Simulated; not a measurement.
Species: Th2+. Configuration: [Rn] 5f1 6d1. Calculated with a radial shooting solver on a logarithmic mesh with Libxc functionals: Dirac Kohn-Sham, revPBE, spin-unpolarised, spherical densities, finite nucleus; open shells are shared between the two j in proportion to 2j + 1; Fermi nuclear charge, rms radius 5.7848 fm.

Radial electron density D(r) = 4 pi r^2 rho(r):

| r (bohr) | D(r) (e/bohr) |
|---|---|
| 0.0005565 | 9.020 |
| 0.0006531 | 11.33 |
| 0.0007664 | 14.18 |
| 0.0008994 | 17.67 |
| 0.001055 | 21.92 |
| 0.001239 | 27.04 |
| 0.001453 | 33.15 |
| 0.001706 | 40.36 |
| 0.002018 | 49.19 |
| 0.002368 | 58.81 |
| 0.002779 | 69.54 |
| 0.003261 | 81.18 |
| 0.003827 | 93.36 |
| 0.004491 | 105.5 |
| 0.00527 | 116.9 |
| 0.006184 | 126.7 |
| 0.007257 | 133.8 |
| 0.008516 | 137.6 |
| 0.009994 | 137.5 |
| 0.01173 | 134.0 |
| 0.01376 | 128.5 |
| 0.01615 | 123.2 |
| 0.01895 | 121.2 |
| 0.02224 | 125.1 |
| 0.02631 | 136.3 |
| 0.03088 | 151.6 |
| 0.03623 | 166.1 |
| 0.04252 | 173.2 |
| 0.0499 | 169.0 |
| 0.05856 | 155.8 |
| 0.06872 | 142.6 |
| 0.08064 | 140.0 |
| 0.09463 | 150.6 |
| 0.111 | 164.5 |
| 0.1303 | 164.9 |
| 0.1529 | 144.7 |
| 0.1795 | 116.3 |
| 0.2106 | 101.3 |
| 0.2471 | 107.4 |
| 0.29 | 118.4 |
| 0.3431 | 111.9 |
| 0.4026 | 86.45 |
| 0.4725 | 58.77 |
| 0.5544 | 42.80 |
| 0.6507 | 37.34 |
| 0.7635 | 33.36 |
| 0.896 | 26.33 |
| 1.052 | 18.49 |
| 1.234 | 12.96 |
| 1.448 | 9.936 |
| 1.699 | 7.861 |
| 1.994 | 5.706 |
| 2.34 | 3.559 |
| 2.746 | 1.887 |
| 3.223 | 0.8711 |
| 3.782 | 0.3661 |
| 4.474 | 0.1367 |
| 5.25 | 0.04805 |
| 6.161 | 0.01390 |
| 7.23 | 0.002996 |
| 8.484 | 0.0004437 |

D(r) has 4 maxima, at r = 0.00923, 0.0436, 0.121, 0.302 bohr, and minima at 0.0187, 0.0769, 0.216 bohr, inside which lie 2.06, 10.95, 30.12 electrons.

Time and hardware: the calculation behind this took 0.22 s on one thread (processor not recorded).
